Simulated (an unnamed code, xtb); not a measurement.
One start, two levels: SiH(SiH3)3, start shape: tetrahedral.

```xyz
14

Si     0.2021     0.4283     0.4509
H      0.6534     1.3851     1.4579
Si    -0.1467     1.5135    -1.5276
H      0.1597     2.9521    -1.3628
H      0.7341     0.9383    -2.5685
H     -1.5605     1.3546    -1.9356
Si    -1.7467    -0.5409     1.1413
H     -2.5628    -0.9042    -0.0387
H     -1.4422    -1.7597     1.9238
H     -2.5000     0.4121     1.9867
Si     1.7941    -1.1833     0.1646
H      1.7439    -1.6856    -1.2266
H      3.1316    -0.6097     0.4334
H      1.5399    -2.3007     1.1013
```
Charge 0, spin multiplicity 1.

With GFN2-xTB as run in xtb 6.7.1 the first stationary point (minimum) lies 4.22 kcal/mol below the start; the intended bonds are there, in a shape that is tetrahedral; point group C3 (very nearly C3v).

Problem. What does PBE0/def2-TZVP, restricted (unnamed code) give from the same start?

Solution. The same connectivity: the first stationary point (first-order saddle, 87i cm⁻¹; Cs, tetrahedral, probably held by the symmetry of the start) lies 3.57 kcal/mol below the start; after following the imaginary mode down by a further 0.81 kcal/mol, the intended bonds are there, in a shape that is tetrahedral; point group C3v.
Distances (Å): Si1–H2 1.493, Si1–Si3 2.341, Si1–Si7 2.341, Si1–Si11 2.341, Si3–H4 1.488, Si3–H5 1.488, Si3–H6 1.488, Si7–H8 1.488, Si7–H9 1.488, Si7–H10 1.488, Si11–H12 1.488, Si11–H13 1.488, Si11–H14 1.488; angles (°): H2–Si1–Si3 108.7, H2–Si1–Si7 108.7, H2–Si1–Si11 108.7, Si3–Si1–Si7 110.3, Si3–Si1–Si11 110.2, Si7–Si1–Si11 110.2, Si1–Si3–H4 110.6, Si1–Si3–H5 109.6, Si1–Si3–H6 110.7, H4–Si3–H5 108.6, H4–Si3–H6 108.7, H5–Si3–H6 108.6, Si1–Si7–H8 109.6, Si1–Si7–H9 110.7 (the first ones only).  Bonds are judged by distance (1.2 times the sum of covalent radii, 1.32 for bridging hydrogen, 1.5 where pieces are held stiffly; atoms across a flat four-ring of two O, N, S or halogen bridges, and doubly bridged s-block atoms, are not joined).
